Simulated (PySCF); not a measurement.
# Heavy-atom effects in `CCCCCI`, C₅H₁₁I

Molfile (atoms numbered from 1):
```
C5H11I
     RDKit          3D

 17 16  0  0  0  0  0  0  0  0999 V2000
    2.6711    0.1367   -0.3354 C   0  0  0  0  0  0  0  0  0  0  0  0
    1.3957   -0.3115    0.3600 C   0  0  0  0  0  0  0  0  0  0  0  0
    0.1322    0.0559   -0.4057 C   0  0  0  0  0  0  0  0  0  0  0  0
   -1.1429   -0.4157    0.2758 C   0  0  0  0  0  0  0  0  0  0  0  0
   -2.4240   -0.0809   -0.4544 C   0  0  0  0  0  0  0  0  0  0  0  0
   -2.8516    2.0443   -0.5257 I   0  0  0  0  0  0  0  0  0  0  0  0
    2.7788   -0.3428   -1.3215 H   0  0  0  0  0  0  0  0  0  0  0  0
    3.5653   -0.1133    0.2548 H   0  0  0  0  0  0  0  0  0  0  0  0
    2.6739    1.2265   -0.4986 H   0  0  0  0  0  0  0  0  0  0  0  0
    1.3472    0.1339    1.3693 H   0  0  0  0  0  0  0  0  0  0  0  0
    1.4234   -1.4045    0.5174 H   0  0  0  0  0  0  0  0  0  0  0  0
    0.0890    1.1512   -0.5384 H   0  0  0  0  0  0  0  0  0  0  0  0
    0.1800   -0.3697   -1.4246 H   0  0  0  0  0  0  0  0  0  0  0  0
   -1.1175   -1.5178    0.3727 H   0  0  0  0  0  0  0  0  0  0  0  0
   -1.1886   -0.0229    1.3058 H   0  0  0  0  0  0  0  0  0  0  0  0
   -3.3064   -0.5161    0.0300 H   0  0  0  0  0  0  0  0  0  0  0  0
   -2.4011   -0.3944   -1.5066 H   0  0  0  0  0  0  0  0  0  0  0  0
  1  2  1  0
  2  3  1  0
  3  4  1  0
  4  5  1  0
  5  6  1  0
  1  7  1  0
  1  8  1  0
  1  9  1  0
  2 10  1  0
  2 11  1  0
  3 12  1  0
  3 13  1  0
  4 14  1  0
  4 15  1  0
  5 16  1  0
  5 17  1  0
M  END
```

[PySCF 2.14 with density-fitted X2C routines: GIAO shieldings; PBE/pcJ-1 (dyall-v2z on I), isolated molecule, Gaussian nuclear model, structure from PBE0-D3(BJ)/def2-SVP]

Equivalent atoms are averaged.

Isotropic shieldings, without relativity:
```tsv
atoms	σ (ppm)
I6	3827
C1	163.2
C2	151.3
C3	142.7
C4	140.4
C5	147.1
H7/H8/H9	30.29
H10/H11	30.04
H12/H13	29.90
H14/H15	29.68
H16/H17	28.20
```

Q: How do these values change with scalar relativity and with spin–orbit coupling?

A: 
| atoms | place against the nearest atom past Zn | scalar change | spin change | σ, full (ppm) |
| --- | --- | --- | --- | --- |
| I6 | itself | -47 | +1309 | 5089 |
| C1 | 5 bonds away | 0.0 | +1.2 | 164.4 |
| C2 | 4 bonds away | -0.1 | +1.6 | 152.8 |
| C3 | 3 bonds away | 0.0 | -0.6 | 142.2 |
| C4 | 2 bonds away | -0.5 | +2.3 | 142.2 |
| C5 | bonded | -4.1 | +27.9 | 170.9 |
| H7/H8/H9 | 6 bonds away | -0.01 | +0.01 | 30.29 |
| H10/H11 | 5 bonds away | 0.00 | -0.04 | 29.99 |
| H12/H13 | 4 bonds away | -0.01 | +0.07 | 29.96 |
| H14/H15 | 3 bonds away | -0.03 | +0.19 | 29.84 |
| H16/H17 | 2 bonds away | -0.08 | -0.15 | 27.96 |

Scalar change: spin-free X2C less non-relativistic. Spin change: spin–orbit X2C less spin-free X2C; at a heavy nucleus it also holds the spin-dependent field terms, which shield all compounds of the element alike (a few ppm at F already). Among H and C the largest spin change is at C5 (bonded): shielded by 27.9 ppm, so its chemical shift falls against a spin-free estimate.

Q: How much does spin–orbit coupling lower the total energy, and what happens to the HOMO–LUMO gap?

A: With screened-nuclear spin–orbit coupling the energy falls by 33.7 eV, nearly all of it in the cores of the heavy atoms; the gap goes from 4.35 to 4.11 eV.

Timing: 3 timed runs behind this (PBE/pcJ-1 I:dyall-v2z NMR shielding; inputs of 17 atoms) took 42 s to 2.7 min of wall time each, on one thread of Arm Neoverse V1 or Arm Neoverse V2. The hosts were shared with other jobs.
